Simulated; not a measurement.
Q: Excited configurations of Ra IV: one electron is placed in a higher orbital outside [Hg] 6p4. The ground configuration is [Hg] 6p5. Method: scalar-relativistic Kohn-Sham, SCAN, spin-polarised, spherical densities, finite nucleus; open shells are filled with parallel spins first (spin-orbit coupling, left out, can overturn this in heavy ions); meta-GGA in the generalised Kohn-Sham scheme; Fermi nuclear charge, rms radius 5.7211 fm; computed with a radial shooting solver on a logarithmic mesh with Libxc functionals. Excitation = E - E(ground); binding = E(ion) - E, where the ion is the core of charge +4; n* = 4/sqrt(2 binding) in atomic units, and the quantum defect is n - n*.

| outer orbital | excitation (eV) | binding (eV) | n* | quantum defect | eigenvalue (eV) | <r> (bohr) |
|---|---|---|---|---|---|---|
| 5f | 19.961 | 23.844 | 3.022 | 1.978 | -18.420 | 1.908 |
| 6d | 18.403 | 25.403 | 2.927 | 3.073 | -21.737 | 2.729 |
| 6f | 31.539 | 12.266 | 4.213 | 1.787 | -10.554 | 5.220 |
| 7p | 24.758 | 19.047 | 3.381 | 3.619 | -17.126 | 4.244 |
| 7d | 30.413 | 13.392 | 4.032 | 2.968 | -11.847 | 5.598 |

Estimate the row for 7f.

A: excitation (eV) 35.756; binding (eV) 8.049; n* 5.200; quantum defect 1.800; eigenvalue (eV) -7.098; <r> (bohr) 8.774. The Delta-SCF ionisation energy is 43.805 eV (NIST Atomic Spectra Database: 41 eV, theoretical). Self-interaction in the functional shifts the binding energies and quantum defects, so they are the method's values and not measured ones. Open shells are spherical and high-spin; term and fine-structure splittings are not resolved. Spin-orbit splitting is averaged out at the scalar-relativistic level.

Timing: 8 timed runs behind this took 0.33 to 0.42 s of wall time each (median 0.38 s), on one thread (processor not recorded).
